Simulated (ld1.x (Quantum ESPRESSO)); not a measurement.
niobium: PAW pseudisation with LDA (PZ), scalar-relativistic reference atom.

The input file (ld1.x (Quantum ESPRESSO) 7.5):

```
&input
   title='Nb', zed=41., rel=1, dft='PZ', iswitch=3,
   config='[Kr] 4d4 5s0 5p0',
   nld=3, rlderiv=3.35, eminld=-7.0, emaxld=5.0, deld=0.02
 /
 &inputp
   pseudotype=3, lpaw=.true., tm=.true., lloc=-1, rcloc=2.05,
   nlcc=.false.,
   which_augfun='PSQ', rmatch_augfun_nc=.true.,
   file_pseudopw='Nb.UPF', file_wfcaegen='ae.wfc', file_wfcncgen='nc.wfc', file_beta='beta', file_chi='chi', file_wfcusgen='us.wfc'
 /
6
4S  1  0   2.00   0.00  1.75  2.35  0.0
5S  2  0   0.00   0.00  1.75  2.35  0.0
4P  2  1   6.00   0.00  1.75  2.25  0.0
5P  3  1   0.00   0.00  1.75  2.25  0.0
4D  3  2   4.00   0.00  2.30  3.10  0.0
4D  3  2   0.00  -0.25  2.30  3.10  0.0
 &test
   configts(1)='4s2 4p6 4d4 5s0 5p0'
 /
```

Command:

```bash
ld1.x < Nb.in > Nb.out
```

The program printed (shortened: banner, matrices, multipoles, cross overlaps and the repeated all-electron block are left out):

```
Program LD1 v.7.5
     --------------------------- All-electron run ----------------------------

     Nb
     scalar relativistic calculation

     atomic number is 41.00
     dft =PZ   lsd =0 sic =0 latt =0  beta=0.20 tr2=1.0E-14
     Exchange-correlation= PZ
                           (   1   1   0   0   0   0   0)
     mesh =1227 r(mesh) = 100.62774 a.u. xmin = -7.00 dx = 0.01250
     1 Ry =  13.60569312 eV, c = 137.03599908

     n l     nl                  e(Ry)          e(Ha)          e(eV)
     1 0     1S 1( 2.00)     -1380.9207      -690.4604    -18788.3835
     2 0     2S 1( 2.00)      -193.6092       -96.8046     -2634.1868
     2 1     2P 1( 6.00)      -173.0625       -86.5313     -2354.6353
     3 0     3S 1( 2.00)       -32.6554       -16.3277      -444.2987
     3 1     3P 1( 6.00)       -25.9395       -12.9698      -352.9249
     4 0     4S 1( 2.00)        -4.7745        -2.3873       -64.9604
     4 1     4P 1( 6.00)        -3.0235        -1.5117       -41.1364
     3 2     3D 1(10.00)       -14.9229        -7.4614      -203.0360
     4 2     4D 1( 4.00)        -0.7020        -0.3510        -9.5505
     5 0     5S 1( 0.00)        -0.7154        -0.3577        -9.7335
     5 1     5P 1( 0.00)        -0.4348        -0.2174        -5.9162

     final scf error:  9.9E-15 reached in  30 iterations

     Etot =   -7630.580857 Ry,   -3815.290429 Ha, -103819.341497 eV

     Ekin =    7854.379462 Ry,    3927.189731 Ha,  106864.276633 eV
     Encl =  -18373.106476 Ry,   -9186.553238 Ha, -249978.848427 eV
     Eh   =    3116.966439 Ry,    1558.483220 Ha,   42408.488849 eV
     Exc  =    -228.820283 Ry,    -114.410142 Ha,   -3113.258552 eV

     normalization and overlap integrals

     s(1S/1S) =  1.000000  <r> =   0.0361  <r2> =    0.0018  r(max) =   0.0235
     s(2S/2S) =  1.000000  <r> =   0.1582  <r2> =    0.0295  r(max) =   0.1335
     s(2P/2P) =  1.000000  <r> =   0.1378  <r2> =    0.0232  r(max) =   0.1066
     s(3S/3S) =  1.000000  <r> =   0.4441  <r2> =    0.2261  r(max) =   0.3961
     s(3P/3P) =  1.000000  <r> =   0.4465  <r2> =    0.2322  r(max) =   0.3912
     s(4S/4S) =  1.000000  <r> =   1.1584  <r2> =    1.5242  r(max) =   1.0242
     s(4P/4P) =  1.000000  <r> =   1.3033  <r2> =    1.9536  r(max) =   1.1179
     s(3D/3D) =  1.000000  <r> =   0.4333  <r2> =    0.2265  r(max) =   0.3325
     s(4D/4D) =  1.000000  <r> =   2.0629  <r2> =    5.2185  r(max) =   1.5090
     s(5S/5S) =  1.000000  <r> =   3.3437  <r2> =   12.6415  r(max) =   2.8905
     s(5P/5P) =  1.000000  <r> =   4.2218  <r2> =   20.2445  r(max) =   3.6198

     ------------------------ End of All-electron run ------------------------

     --------------------- Generating PAW atomic setup --------------------

      Generating local potential from pseudized AE potential:
      Matching radius rcloc =   2.0500

      Local pseudo, rcloc= 2.037 Estimated cut-off energy=     5.79 Ry

      Computing core charge for PAW:

       r > 0.76 : true rho core
       r < 0.76 : rho core = a sin(br)/r    a=  23.73  b=   3.57

      Integrated core pseudo-charge :   6.43
      Wfc-us  4S rcutus= 2.367  Estimated cut-off energy=    10.35 Ry
      Wfc-us  5S rcutus= 2.367  Estimated cut-off energy=    21.26 Ry
      Wfc-us  4P rcutus= 2.251  Estimated cut-off energy=    17.01 Ry
      Wfc-us  5P rcutus= 2.251  Estimated cut-off energy=    32.03 Ry
      Wfc-us  4D rcutus= 3.116  Estimated cut-off energy=    12.15 Ry
      Wfc-us  4D rcutus= 3.116  Estimated cut-off energy=    20.07 Ry

     Required augmentation: PSQ   radius:    3.100000

     Q pseudized with Bessel functions
     Expected ecutrho=     137.5979 due to l1=  1   l2=  2

     Estimated PAW energy = -324.756001 Ryd

     ------------------- End of pseudopotential generation -------------------

     Computing logarithmic derivative in   3.33742
     Computing logarithmic derivative in   3.33742
     Computing the partial wave expansion
     R is outside the sphere for l=    0 j= 0.00
     R is outside the sphere for l=    0 j= 0.00
     R is outside the sphere for l=    1 j= 0.00
     R is outside the sphere for l=    1 j= 0.00
     R is outside the sphere for l=    2 j= 0.00
     R is outside the sphere for l=    2 j= 0.00

     ---------------------- Testing the pseudopotential ----------------------

     Nb
     scalar relativistic calculation

     atomic number is 41.00   valence charge is 13.00
     dft = SLA  PZ   NOGX NOGC   lsd =0 sic =0 latt =0  beta=0.20 tr2=1.0E-14
     mesh =1227 r(mesh) = 100.62774 xmin = -7.00 dx = 0.01250

     n l     nl             e AE (Ry)        e PS (Ry)    De AE-PS (Ry)
     1 0     4S   1( 2.00)       -4.77450       -4.77450       -0.00000
     2 1     4P   1( 6.00)       -3.02347       -3.02347       -0.00000
     3 2     4D   1( 4.00)       -0.70195       -0.70195        0.00000
     2 0     5S   1( 0.00)       -0.71540       -0.71540        0.00000
     3 1     5P   1( 0.00)       -0.43483       -0.43483       -0.00000

     eps = 5.3E-15  iter =  3

     Etot =   -7630.580857 Ry,   -3815.290429 Ha, -103819.341497 eV
     Etotps =  -324.755998 Ry,    -162.377999 Ha,   -4418.530442 eV

     Ekin =     164.108101 Ry,      82.054051 Ha,    2232.804466 eV
     Encl =    -346.904312 Ry,    -173.452156 Ha,   -4719.873608 eV
     Ehrt =      86.860498 Ry,      43.430249 Ha,    1181.797280 eV
     Ecxc =    -228.820285 Ry,    -114.410143 Ha,   -3113.258580 eV

     ---------------------- End of pseudopotential test ----------------------
```

The ghost test of this file was not conclusive. Its overlap operator is not positive definite in a basis up to 400 Ry (lowest eigenvalue s -0.01, p -0.85), so the file is unfit for use: the generalised eigenproblem breaks down once the basis is large enough, and its test numbers describe a broken file.

Generation and configuration tests took about 1 s on one core of a shared server CPU.
